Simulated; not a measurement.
Q: Cf2+, 96 electrons, occupied as [Rn] 5f9 6f1 (not the ground configuration). All-electron calculation, Dirac Kohn-Sham, PBE, spin-unpolarised, spherical densities, finite nucleus; open shells fill j = l - 1/2 first; Fermi nuclear charge, rms radius 5.84 fm (estimated from 0.836 A^(1/3) + 0.57 fm). Program: a radial shooting solver on a logarithmic mesh with Libxc functionals.

Spin-orbit splittings of the eigenvalues, e(l+1/2) - e(l-1/2), with zeta = 2 splitting/(2l+1) and mean radii in bohr:

shell  occ.  splitting (eV)  zeta (eV)  <r> j=l-1/2  <r> j=l+1/2
2p        6            5266       3511      0.04100      0.05209
3p        6            1233      822.2       0.1250       0.1448
3d       10           240.6      96.25       0.1244       0.1301
4p        6           331.7      221.1       0.2858       0.3239
4d       10           59.54      23.81       0.3182       0.3293
4f       14           16.32      4.662       0.3131       0.3185
5p        6               ?          ?       0.6089       0.6892
5d       10           12.55      5.022       0.7570       0.7846
5f        9           1.728     0.4937        1.115        1.148
6p        6           13.80      9.198        1.430        1.670
6f        1         0.03091   0.008831        5.821        5.864

Estimate the 5p splitting.

A: 84.28 eV (zeta = 56.19 eV).

The run behind this needed 0.2 s (wall time) on one thread (processor not recorded).
